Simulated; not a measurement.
Values are calculated unless marked as measured or tabulated.
All-electron atom: Np II in [Rn] 5f4 7s1 7d1 (not the ground configuration).

Level of theory: scalar-relativistic Kohn-Sham, LDA (Slater exchange, Perdew-Wang correlation), spin-polarised, spherical densities, finite nucleus; open shells are filled with parallel spins first (spin-orbit coupling, left out, can overturn this in heavy ions); Fermi nuclear charge, rms radius 5.7436 fm (a radial shooting solver on a logarithmic mesh with Libxc functionals).

Energy parts (hartree):
total: -28733.6856
kinetic: 33887.4646
electron-nucleus: -72799.9619
Hartree: 10645.4206
exchange-correlation: -466.6089

Orbitals (lengths in bohr, moments of r in powers of bohr; r(90%) holds 90 % of the orbital's charge):
orbital,occ.,eigenvalue (hartree),<1/r>,<r^2>,r(90%)
1s up,1,-4371.253,124.9,0.0002543,0.0249
1s down,1,-4371.253,124.9,0.0002543,0.0249
2s up,1,-821.2146,29.45,0.003793,0.0882
2s down,1,-821.2136,29.45,0.003793,0.0882
2p up,3,-680.5732,24.48,0.003406,0.0862
2p down,3,-680.5723,24.48,0.003406,0.0862
3s up,1,-208.4194,10.85,0.02429,0.214
3s down,1,-208.4055,10.85,0.02429,0.214
3p up,3,-169.4625,9.454,0.02613,0.224
3p down,3,-169.4482,9.454,0.02613,0.224
3d up,5,-136.0432,8.763,0.02177,0.211
3d down,5,-136.0316,8.763,0.02177,0.211
4s up,1,-53.74705,4.741,0.1119,0.450
4s down,1,-53.73636,4.741,0.1119,0.450
4p up,3,-41.01611,4.161,0.1310,0.490
4p down,3,-41.00618,4.161,0.1309,0.490
4d up,5,-28.35120,3.759,0.1427,0.521
4d down,5,-28.34036,3.760,0.1426,0.521
4f up,7,-14.98986,3.418,0.1412,0.538
4f down,7,-14.97477,3.419,0.1411,0.537
5s up,1,-12.37291,2.149,0.4768,0.922
5s down,1,-12.32438,2.153,0.4753,0.920
5p up,3,-8.40390,1.850,0.6079,1.05
5p down,3,-8.34199,1.855,0.6056,1.04
5d up,5,-4.27162,1.536,0.8451,1.26
5d down,5,-4.19599,1.541,0.8417,1.25
5f up,4,-0.58633,0.9769,2.267,2.19
5f down,0,-0.50674,0.9679,2.354,2.24
6s up,1,-2.26908,0.9229,2.283,2.03
6s down,1,-2.18926,0.9178,2.304,2.04
6p up,3,-1.30391,0.7363,3.462,2.53
6p down,3,-1.23758,0.7295,3.513,2.55
6d up,0,-0.44469,0.4738,8.224,4.01
6d down,0,-0.39580,0.4664,8.491,4.09
6f up,0,-0.09560,0.1576,64.51,11.1
6f down,0,-0.07547,0.1371,84.26,12.7
7s up,1,-0.47179,0.3648,13.34,4.94
7s down,0,-0.42711,0.3602,13.75,5.02
7p up,0,-0.29099,0.2754,23.16,6.55
7p down,0,-0.25327,0.2664,24.78,6.80
7d up,1,-0.13824,0.1752,57.74,10.2
7d down,0,-0.11575,0.1614,67.23,11.1

The highest occupied level is 7d up at -3.762 eV. The configuration is held as typed, so some empty levels lie below it. Summed over all electrons, <r^2> = 123.6 bohr^2, which gives a Langevin (diamagnetic) susceptibility term of -97.9 x 10^-6 cm^3/mol. The density falls to 0.001 e/bohr^3 at r = 4.60 bohr. The spin density at the nucleus is 230.2 e/bohr^3 (1s 0.7, 2s -1.5, 3s -7.3, 4s 5.6, 5s -34.5, 6s 22.3, 7s 245.0).

Time and hardware: the run behind this took 0.49 s of wall time on one thread of Arm Neoverse N1. The host was shared with other jobs.
